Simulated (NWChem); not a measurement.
# AlAsH$_{6}$O$_{2}$; SMILES of its parts [AsH3].[OH][AlH][OH]

```xyz
10

Al    -0.0295    -1.3131    -0.4332
H      0.1217    -1.2169    -2.0099
O      1.2313    -1.9150     0.5694
H      2.0746    -2.2226     0.2347
O     -1.6237    -1.3889     0.2161
H     -1.7976    -1.7580     1.0839
As    -0.0397     1.3266     0.2065
H      0.9986     2.4175     0.0344
H     -0.3321     1.5956     1.6646
H     -1.2069     2.1068    -0.3511
```
Atoms are numbered in this order, from 1.

Results from NWChem. The geometry was optimised at PBE0/def2-SVP. GIAO values for the isolated, static molecule; σ is the absolute isotropic shielding, δ = σ(reference) − σ with the isolated reference molecule computed at the same levels (1H: tetramethylsilane, 17O: water).

For level PBE0/pcSseg-1:

```
Quantity      Value
-----------  ------
σ Al1 (ppm)   458.8
δ H2 (ppm)     4.32
δ H4 (ppm)     1.10
δ O5 (ppm)     36.0
σ As7 (ppm)  1818.5
```

Question: What are these values for level PBE/pcSseg-1?

Answer: 
- σ Al1 (ppm) = 444.8
- δ H2 (ppm) = 4.55
- δ H4 (ppm) = 1.22
- δ O5 (ppm) = 48.0
- σ As7 (ppm) = 1781.1
